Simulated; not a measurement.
Two structures of C$_{2}$H$_{8}$SeZn, closed shell, reached by relaxing down either side of one saddle point (PBE0-D4/def2-TZVP). Energies are electronic, without zero-point energy. Basis: def2-TZVPP and def2-QZVPP; cores frozen in the correlated methods. The 3s and 3p shells of Cu and Zn are frozen; filled d shells are correlated. The def2 sets are not built for correlating such inner shells, so the correlated values are less sure here. Extrapolation: Hartree–Fock as exp(−7.88 √X), correlation as X^−2.97. First:

```
12
angstrom
Zn -0.6826 -0.0883 0.2277
C -0.6869 1.6033 1.2020
C -0.9378 -1.7726 -0.7256
H 2.4964 1.3225 -0.4396
Se 2.4558 -0.1124 -0.1369
H -1.6876 1.8767 1.5466
H -0.3210 2.4181 0.5697
H -0.0360 1.5499 2.0797
H -0.6190 -1.6829 -1.7686
H -0.3480 -2.5726 -0.2686
H -1.9839 -2.0897 -0.7262
H 2.3508 -0.4521 -1.5603
```

Second:

```
atom    x (Å)    y (Å)    z (Å)
 Zn1   0.7635  -1.1394  -0.8575
  C2  -0.1910   1.6915   1.0807
  C3  -0.9776  -1.9182  -0.5145
  H4   0.8774   1.4828   1.0211
 Se5   2.8543  -0.2736  -1.2840
  H6  -0.6040   1.8024   0.0775
  H7  -0.3463   2.6169   1.6347
  H8  -0.6966   0.8740   1.5947
  H9  -1.4005  -2.3382  -1.4292
 H10  -0.9002  -2.7152   0.2283
 H11  -1.6625  -1.1581  -0.1332
 H12   2.2838   1.0747  -1.4185
```

Which bonds change from the first to the second?

C₂H₆Zn ([CH3][Zn][CH3]) + H₂Se → CH₄SeZn ([CH3][Zn][SeH]) + CH₄; bonds formed: Zn1–Se5, C2–H4; bonds broken: Zn1–C2, H4–Se5.

Give the saddle point's structure and its height above each. (An estimate is asked for; the value comes from the calculation.)

Computed: 19.60 kcal/mol above the first and 51.47 kcal/mol above the second (CCSD(T) at an estimated basis limit (MP2 extrapolated from triple and quadruple zeta, plus CCSD(T) − MP2 in triple zeta)).
Zn1  (-0.057, -0.337, -0.003)
C2  (-0.182, 1.525, 0.950)
C3  (-1.010, -1.942, -0.547)
H4  (1.171, 1.002, 0.314)
Se5  (2.529, 0.231, -0.439)
H6  (-0.997, 1.975, 0.375)
H7  (0.537, 2.325, 1.147)
H8  (-0.561, 1.203, 1.925)
H9  (-1.095, -1.969, -1.636)
H10  (-0.452, -2.827, -0.233)
H11  (-2.013, -1.988, -0.120)
H12  (2.131, 0.802, -1.732)
(Å)

No T1 diagnostic of these runs exceeds 0.012. The end structure is not quite a true minimum (one mode of 29i cm⁻¹).

Exchanges of this kind with a chalcogen hydride build sulfide and selenide films.

Labels in which every atom is bracketed show which atoms are joined, not bond orders.

For scale, one of the runs: CCSD(T)/def2-TZVPP, 286 basis functions, launched by `dft run in.yaml --threads 4 --pin off --events-out ev --progress --plain --max-ram 41984MiB --backend cuda --devices 0, --max-vram 37GiB`. The run took 7 s on 4 CPU threads of an AMD EPYC 7R13 and a share of one NVIDIA H100 (shared host), with 0.84 GiB of host memory at its peak.
